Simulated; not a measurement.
Complexes of Zr with 0 d electrons: BLYP-D4/def2-TZVP single points on relaxed structures, gas phase. Core potentials for Zr, no spin–orbit coupling. Binding counts from free atoms in the multiplicity of their measured ground term, without zero-point energy. Names give formal oxidation states. The structures are stationary points that may keep the symmetry of their start.

Task: Estimate the order by HOMO (eV), lowest first.
A. ZrCl4 (singlet)
B. Zr(OH)Cl3 (ZrCl3OH) (singlet)
C. ZrF4 (singlet)
D. (Me)3Zr-O-SiH3 (C3H12OSiZr) (singlet)
E. cis-Zr(NHMe2)2Cl4 (C4H14Cl4N2Zr) (singlet)
F. ZrMeCl3 (CH3Cl3Zr) (singlet)
G. ZrHF3 (singlet)

Result: C (-10.08), A (-8.15), B (-7.75), G (-7.58), F (-7.10), E (-6.80), D (-5.98).

In full:

```json
{"species": "ZrF4", "atoms": "5", "state": "singlet", "geometry": "PBE-D4/def2-SVP", "HOMO (eV)": "-10.08", "LUMO (eV)": "-2.28", "gap (eV)": "7.80", "binding per atom (eV)": "5.50", "point group (within 0.1 Å)": "Td"}
{"species": "cis-Zr(NHMe2)2Cl4 (C4H14Cl4N2Zr)", "atoms": "25", "state": "singlet", "geometry": "r2SCAN-D4/def2-SVP", "HOMO (eV)": "-6.80", "LUMO (eV)": "-2.55", "gap (eV)": "4.24", "binding per atom (eV)": "3.91", "point group (within 0.1 Å)": "–"}
{"species": "ZrCl4", "atoms": "5", "state": "singlet", "geometry": "r2SCAN-D4/def2-SVP", "HOMO (eV)": "-8.15", "LUMO (eV)": "-3.36", "gap (eV)": "4.80", "binding per atom (eV)": "4.07", "point group (within 0.1 Å)": "Td"}
{"species": "ZrMeCl3 (CH3Cl3Zr)", "atoms": "8", "state": "singlet", "geometry": "PBE-D4/def2-SVP", "HOMO (eV)": "-7.10", "LUMO (eV)": "-3.03", "gap (eV)": "4.07", "binding per atom (eV)": "3.98", "point group (within 0.1 Å)": "–"}
{"species": "Zr(OH)Cl3 (ZrCl3OH)", "atoms": "6", "state": "singlet", "geometry": "PBE-D4/def2-SVP", "HOMO (eV)": "-7.75", "LUMO (eV)": "-2.72", "gap (eV)": "5.03", "binding per atom (eV)": "4.28", "point group (within 0.1 Å)": "C3v"}
{"species": "ZrHF3", "atoms": "5", "state": "singlet", "geometry": "PBE0-D4/def2-TZVP", "HOMO (eV)": "-7.58", "LUMO (eV)": "-2.62", "gap (eV)": "4.96", "binding per atom (eV)": "4.79", "point group (within 0.1 Å)": "C3v"}
{"species": "(Me)3Zr-O-SiH3 (C3H12OSiZr)", "atoms": "18", "state": "singlet", "geometry": "PBE0-D4/def2-SVP", "HOMO (eV)": "-5.98", "LUMO (eV)": "-1.65", "gap (eV)": "4.33", "binding per atom (eV)": "3.87", "point group (within 0.1 Å)": "–"}
```

The gap (eV) runs from 4.07 (ZrMeCl3) to 7.80 (ZrF4).

Wall times, where recorded: BLYP-D4/def2-TZVP single point (7 runs, 5 to 25 atoms), 1.2 to 16 s each on 2 to 6 threads; PBE0-D4/def2-TZVP single point (7 runs, 5 to 25 atoms), 1.4 to 40 s each on 2 to 6 threads; PBE-D4/def2-SVP relaxation (3 runs, 5 to 8 atoms), 2.9 to 8 s each on 4 threads; PBE0-D4/def2-TZVP relaxation (5 atoms), 13 s on 2 threads; PBE0-D4/def2-SVP relaxation (18 atoms), 61 s on 4 threads; r2SCAN-D4/def2-SVP relaxation (2 runs, 5 to 25 atoms), 37 s to 3.4 min each on 2 to 6 threads. They ran on various Arm Neoverse and Intel Xeon processors. The times give a sense of scale, and aren't a controlled comparison. The hosts were shared with other jobs. The program was a development build.
